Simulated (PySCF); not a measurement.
The aim was a calculation of F4V, doublet, at a GFN2-xTB geometry (such geometries of metal compounds can be far from the true shape) (the multiplicity is a formal guess) with SCAN/6-31G* run with PySCF.

The PySCF input:
```python
from pyscf import gto, scf, dft

mol = gto.Mole()
mol.atom = '''
V 
F  1 1.640282
F  1 1.640282 2 138.485906
F  1 1.640282 3 97.215617 2 109.514634
F  1 1.640282 3 97.215617 4 140.970731
'''
mol.basis = '6-31g*'
mol.charge = 0
mol.spin = 1
mol.verbose = 4
mol.build()

mf = dft.UKS(mol)
mf.XC = 'scan'
mf.kernel()
```

The log (banner, timings and long lists left out):

```
PySCF version 2.14.0

[INPUT] verbose = 4
[INPUT] num. atoms = 5
[INPUT] num. electrons = 59
[INPUT] charge = 0
[INPUT] spin (= nelec alpha-beta = 2S) = 1
[INPUT] symmetry False subgroup None
[INPUT] Mole.unit = angstrom
[INPUT] Symbol           X                Y                Z      unit          X                Y                Z       unit  Magmom
[INPUT]  1 V      0.000000000000   0.000000000000   0.000000000000 AA    0.000000000000   0.000000000000   0.000000000000 Bohr   0.0
[INPUT]  2 F      1.640282000000   0.000000000000   0.000000000000 AA    3.099683747054   0.000000000000   0.000000000000 Bohr   0.0
[INPUT]  3 F     -1.228231191493   0.000000000000   1.087185899360 AA   -2.321020569570   0.000000000000   2.054483596280 Bohr   0.0
[INPUT]  4 F     -0.206025394709  -1.533813970468  -0.543592936171 AA   -0.389331570706  -2.898488330217  -1.027241772612 Bohr   0.0
[INPUT]  5 F     -0.206025412453   1.533813960981  -0.543592956217 AA   -0.389331604236   2.898488312288  -1.027241810492 Bohr   0.0

nuclear repulsion = 364.735467427334
number of shells = 36
number of NR pGTOs = 205
number of NR cGTOs = 90
basis = 6-31g*
ecp = {}

******** <class 'pyscf.dft.uks.UKS'> ********
method = UKS
initial guess = minao
damping factor = 0
level_shift factor = 0
DIIS = <class 'pyscf.scf.diis.CDIIS'>
diis_start_cycle = 1
diis_space = 8
diis_damp = 0
SCF conv_tol = 1e-09
SCF conv_tol_grad = None
SCF max_cycles = 50
direct_scf = True
direct_scf_tol = 1e-13
number electrons alpha = 30  beta = 29
XC library pyscf.dft.libxc version 7.1.2
    S. Lehtola, C. Steigemann, M. J. T. Oliveira, and M. A. L. Marques,  SoftwareX 7, 1–5 (2018)
XC functionals = LDA,VWN
    P. A. M. Dirac,  Math. Proc. Cambridge Philos. Soc. 26, 376 (1930)
    F. Bloch,  Z. Phys. 57, 545 (1929)
    S. H. Vosko, L. Wilk, and M. Nusair,  Can. J. Phys. 58, 1200 (1980)
radial grids:
    Treutler-Ahlrichs [JCP 102, 346 (1995); DOI:10.1063/1.469408] (M4) radial grids

becke partition: Becke, JCP 88, 2547 (1988); DOI:10.1063/1.454033
pruning grids: <function nwchem_prune>
grids dens level: 3
symmetrized grids: False
atomic radii adjust function: <function treutler_atomic_radii_adjust>
small_rho_cutoff = 0
<class 'pyscf.dft.uks.UKS'> does not have attributes  XC
Set gradient conv threshold to 3.16228e-05
tot grids = 77952
init E= -1338.99890394057

cycle= 1 E= -1338.70187219922  delta_E= 0.297  |g|= 0.682  |ddm|= 1.86
cycle= 2 E= -1336.2177054622  delta_E= 2.48  |g|= 3.08  |ddm|= 1.41
cycle= 3 E= -1338.77034934438  delta_E= -2.55  |g|= 0.417  |ddm|= 1.24
cycle= 4 E= -1338.82569338109  delta_E= -0.0553  |g|= 0.22  |ddm|= 0.42
cycle= 5 E= -1338.8430335431  delta_E= -0.0173  |g|= 0.0116  |ddm|= 0.101
cycle= 6 E= -1338.84308439189  delta_E= -5.08e-05  |g|= 0.00083  |ddm|= 0.00657
cycle= 7 E= -1338.84308472683  delta_E= -3.35e-07  |g|= 0.000286  |ddm|= 0.000685
cycle= 8 E= -1338.84308476499  delta_E= -3.82e-08  |g|= 9.8e-05  |ddm|= 0.000297
cycle= 9 E= -1338.84308476592  delta_E= -9.34e-10  |g|= 8.64e-05  |ddm|= 8.8e-05
cycle= 10 E= -1338.84308476863  delta_E= -2.71e-09  |g|= 4.12e-06  |ddm|= 5.25e-05
cycle= 11 E= -1338.84308476862  delta_E= 6.37e-12  |g|= 4.75e-06  |ddm|= 4.86e-06
Extra cycle  E= -1338.84308476855  delta_E= 7.25e-11  |g|= 1.51e-05  |ddm|= 1.17e-05
converged SCF energy = -1338.84308476855  <S^2> = 0.75253628  2S+1 = 2.0025347
```

**Question.** What went wrong, and how is it mended?

**Answer.** The functional was set on a name that is no attribute, so the default LDA ran. The run ends without an error, but with the wrong result: -1338.84308 Eh against -1343.46794 Eh for the correct input (4.62 Eh). Signs: functional in use LDA,VWN in place of scan. Mend: mf.xc.
```diff
 mf = dft.UKS(mol)
-mf.XC = 'scan'
+mf.xc = 'scan'
 mf.kernel()
```
